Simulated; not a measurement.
Valence configurations of the thorium ion Th+ (all share [Rn]). Method: scalar-relativistic Kohn-Sham, r2SCAN, spin-polarised, spherical densities, finite nucleus; open shells are filled with parallel spins first (spin-orbit coupling, left out, can overturn this in heavy ions); meta-GGA in the generalised Kohn-Sham scheme; Fermi nuclear charge, rms radius 5.7848 fm; computed with a radial shooting solver on a logarithmic mesh with Libxc functionals. Energies are relative to 6d1 7s2; eigenvalues in eV for spin up.

\begin{tabular}{lrrrrrr}
valence & E (eV) & moment (Bohr magnetons) & e(5f) & e(6d) & e(7p) & e(7s) \\ \hline
6d2 7s1 & -0.787 & 3 & - & -9.276 & - & -10.229 \\
5f0.5 6d0.5 7s2 & -0.411 & 1 & -9.541 & -9.129 & - & -10.004 \\
5f1 6d1 7s1 & -0.365 & 3 & -7.022 & -8.143 & - & -9.579 \\
5f0.5 6d1 7s1.5 & -0.323 & 2 & -8.920 & -8.957 & - & -10.014 \\
6d1 7s2 & 0.000 & 1 & - & -9.785 & - & -10.356 \\
6d3 & 0.063 & 3 & - & -8.375 & - & - \\
6d1 7s1.5 7p0.5 & 1.794 & 2 & - & -10.361 & -6.493 & -11.047 \\
6d1 7s1 7p1 & 2.981 & 3 & - & -10.849 & -6.981 & -11.561 \\
7s2 7p1 & 3.981 & 1 & - & - & -7.229 & -11.667 \\
7s1 7p2 & 7.003 & 3 & - & - & -8.014 & -12.680 \\
\end{tabular}

NIST lists [Rn] 6d1 7s2 as the ground configuration; this level of theory puts 6d2 7s1 lower, by 0.787 eV. The energies are those of spherical high-spin densities, not of single terms.

Cost: 10 timed runs behind this needed 0.27 to 0.46 s of wall time each (median 0.4 s), on one thread (processor not recorded).
